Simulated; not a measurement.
Values are calculated unless marked as measured or tabulated.
All-electron atom: Ts in [Rn] 5f14 6d9 7s2 7p5 6f1 (a chosen configuration; the ground configuration is not known).

Code: a radial shooting solver on a logarithmic mesh with Libxc functionals. Model: scalar-relativistic Kohn-Sham, exchange-only LDA, spin-polarised, spherical densities, finite nucleus; open shells are filled with parallel spins first (spin-orbit coupling, left out, can overturn this in heavy ions); Fermi nuclear charge, rms radius 6.13 fm (estimated from 0.836 A^(1/3) + 0.57 fm).

Energy parts (eV):
| part | energy |
|---|---|
| total | -1438098.92 |
| kinetic | 1986832.69 |
| electron-nucleus | -3906708.77 |
| Hartree | 500963.69 |
| exchange | -19186.53 |

Orbitals (lengths in bohr, moments of r in powers of bohr):
orbital  occ.  eigenvalue (eV)    <1/r>
1s up       1        -217125.5    211.5
1s down     1        -217125.5    211.5
2s up       1        -45249.03    49.85
2s down     1        -45248.96    49.85
2p up       3        -32825.37    33.37
2p down     3        -32825.30    33.37
3s up       1        -12278.14    17.49
3s down     1        -12278.09    17.49
3p up       3        -8985.581    13.09
3p down     3        -8985.536    13.09
3d up       5        -7171.757    11.66
3d down     5        -7171.699    11.66
4s up       1        -3604.744    7.608
4s down     1        -3604.674    7.608
4p up       3        -2541.639    5.982
4p down     3        -2541.572    5.982
4d up       5        -1853.621    5.320
4d down     5        -1853.546    5.320
4f up       7        -1238.964    4.943
4f down     7        -1238.893    4.943
5s up       1        -995.0420    3.627
5s down     1        -994.9050    3.627
5p up       3        -635.7525    2.894
5p down     3        -635.6166    2.894
5d up       5        -380.3619    2.478
5d down     5        -380.2071    2.478
6s up       1        -216.5904    1.696
6s down     1        -216.1363    1.698
5f up       7        -150.2431    2.067
5f down     7        -150.0155    2.069
6p up       3        -113.1882    1.303
6p down     3        -112.4721    1.305
6d up       5         -40.4723   0.9763
6d down     4         -39.5693   0.9780
7s up       1         -32.5617   0.7130
7s down     1         -31.5928   0.7129
7p up       3         -12.2461   0.4838
7p down     2         -11.3810   0.4795
7d up       0          -1.7317   0.2315
7d down     0          -1.2415   0.2335
6f up       1          -0.3023  0.06274

The highest occupied level is 6f up at -0.302 eV. The configuration is held as typed, so some empty levels lie below it. Summed over all electrons, <r^2> = 443.4 bohr^2, which gives a Langevin (diamagnetic) susceptibility term of -351 x 10^-6 cm^3/mol. The electron density at the nucleus is 6.484e+07 e/bohr^3 (large components only). The density falls to 0.001 e/bohr^3 at r = 4.55 bohr. The spin density at the nucleus is -77.09 e/bohr^3 (1s -4.12, 2s -5.88, 3s 3.27, 4s 2.70, 5s -1.95, 6s -71.81, 7s 0.69). Spin moment in Bohr magnetons: 3.

Cost: the run behind this needed 0.53 s of wall time on one thread (processor not recorded).
